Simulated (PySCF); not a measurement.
Ranking problems on computed properties.

Species are written as SMILES; each is one conformer at its optimised geometry, gas phase, non-relativistic unless stated; the electronic structure was computed with PySCF and density fitting.

Dipoles, sizes and rotational constants follow the conformer. The torsions of the flexible species, by atom-mapped SMILES:
- `[CH3:1][Si@@H:2]([OH:3])[O:4][CH2:5][S@:6]([CH3:7])=[O:8]`: C1–Si2–O4–C5 176°, Si2–O4–C5–S6 75°, O4–C5–S6–C7 45°, H–O3–Si2–C1 152°
- `[CH3:1][S:2][C@@H:3]1[SiH2:4][O:5][Si@@H:6]1[O:7][SiH3:8]`: C1–S2–C3–Si4 164°, O5–Si6–O7–Si8 -43°
- `[CH3:1][O:2][C@@:3]([CH3:4])([C:5](=[O:6])[Cl:7])[C@H:8]([CH3:9])[F:10]`: C1–O2–C3–C4 -179°, O2–C3–C5–O6 155°, O2–C3–C8–C9 53°
- `[CH3:1][S:2](=[O:3])(=[O:4])[CH2:5][O:6][CH2:7][SiH3:8]`: C1–S2–C5–O6 51°, S2–C5–O6–C7 78°, C5–O6–C7–Si8 -174°
- `[CH3:1][C:2]([CH3:3])([CH3:4])[NH:5][P:6]1[CH:7]=[C:8]1[SiH3:9]`: C1–C2–N5–P6 71°, C2–N5–P6–C7 160°
- `[CH3:1][CH2:2][S:3](=[O:4])(=[O:5])[CH2:6][SiH2:7][OH:8]`: C1–C2–S3–O4 -174°, C2–S3–C6–Si7 177°, S3–C6–Si7–O8 -179°, H–O8–Si7–C6 179°
- `[CH3:1][C:2]#[C:3][CH2:4][N:5]([CH3:6])[SiH2:7][SH:8]`: C3–C4–N5–C6 69°, C4–N5–Si7–S8 -171°, H–S8–Si7–N5 165°
- `[CH3:1][C@@H:2]([SiH:3]([OH:4])[OH:5])[S@:6]([CH3:7])=[O:8]`: C1–C2–Si3–O4 62°, C1–C2–S6–C7 51°, H–O4–Si3–C2 33°, H–O5–Si3–C2 157°
- `[CH3:1][C:2]([CH3:3])=[CH:4][SiH2:5][C@@H:6]([F:7])[CH2:8][Cl:9]`: C2–C4–Si5–C6 -93°, C4–Si5–C6–F7 -64°, Si5–C6–C8–Cl9 66°
- `[CH3:1][CH2:2][CH2:3][P-:4][CH2:5][SiH3:6]`: C1–C2–C3–P4 180°, C2–C3–P4–C5 180°, C3–P4–C5–Si6 180°

The conformers of `CC(=O)N[SiH]1OCCCO1` aren't listed.

(1) Rank by HOMO–LUMO gap, highest first (PBE0/pcSseg-1 at GFN2-xTB geometries).
A. `CS(=O)(=O)COC[SiH3]`
B. `CC(C)(C)NP1C=C1[SiH3]`
C. `CS[C@@H]1[SiH2]O[Si@@H]1O[SiH3]`
D. `O=[S@](CO[Si@H](O)C)C`
E. `O1CCCO[SiH]1NC(C)=O`
F. `CO[C@@](C)(C(Cl)=O)[C@@H](F)C`

(2) Rank by HOMO energy, highest first (PBE0/pcSseg-1 at GFN2-xTB geometries).
A. `CC(C)=C[SiH2][C@@H](F)CCl`
B. `CS(=O)(=O)COC[SiH3]`
C. `CC(C)(C)NP1C=C1[SiH3]`
D. `CO[C@@](C)(C(=O)Cl)[C@H](C)F`
E. `CS[C@@H]1[SiH2]O[Si@@H]1O[SiH3]`
F. `CCS(=O)(=O)C[SiH2]O`
G. `C[C@@H]([SiH](O)O)[S@](C)=O`
H. `S[SiH2]N(C)CC#CC`

(3) By how much do the two ends of that ranking differ?

(4) Rank by smallest rotational constant, highest first (GFN2-xTB).
A. `CCS(=O)(=O)C[SiH2]O`
B. `CC(C)(C)NP1C=C1[SiH3]`
C. `CCC[P-]C[SiH3]`
D. `CO[C@@](C)(C(=O)Cl)[C@H](C)F`

(5) By how much do the two ends of that ranking differ?

(6) Rank by dipole moment, highest first (PBE0/pcSseg-1 at GFN2-xTB geometries).
A. `CC(C)=C[SiH2][C@@H](F)CCl`
B. `CC(NP1C([SiH3])=C1)(C)C`
C. `O([Si@H](O)C)C[S@@](=O)C`
D. `CS(=O)(=O)COC[SiH3]`
E. `CC#CCN(C)[SiH2]S`
F. `F[C@@H](C)[C@](C(=O)Cl)(OC)C`

Answers

(1) A (8.21 eV), E (7.90 eV), D (7.54 eV), F (6.65 eV), C (6.05 eV), B (5.35 eV).

(2) C (-6.05 eV), E (-6.30 eV), H (-6.70 eV), G (-6.98 eV), A (-7.36 eV), B (-7.66 eV), D (-7.87 eV), F (-8.10 eV).

(3) By 2.05 eV, between `CC(C)(C)NP1C=C1[SiH3]` and `CCS(=O)(=O)C[SiH2]O`.

(4) D (0.834 GHz), A (0.758 GHz), C (0.679 GHz), B (0.579 GHz).

(5) By 0.255 GHz, between `CO[C@@](C)(C(=O)Cl)[C@H](C)F` and `CC(C)(C)NP1C=C1[SiH3]`.

(6) C (3.94 D), D (3.46 D), F (3.04 D), E (2.04 D), A (1.73 D), B (1.11 D).

Time and hardware: 11 timed runs behind this (PBE0/pcSseg-1 NMR shielding; inputs of 18 to 23 atoms) needed 19 s to 1.9 min of wall time each (median 61 s), on one thread of various AMD EPYC, Arm Neoverse and Intel Xeon processors. The hosts were shared with other jobs, which can slow a run.
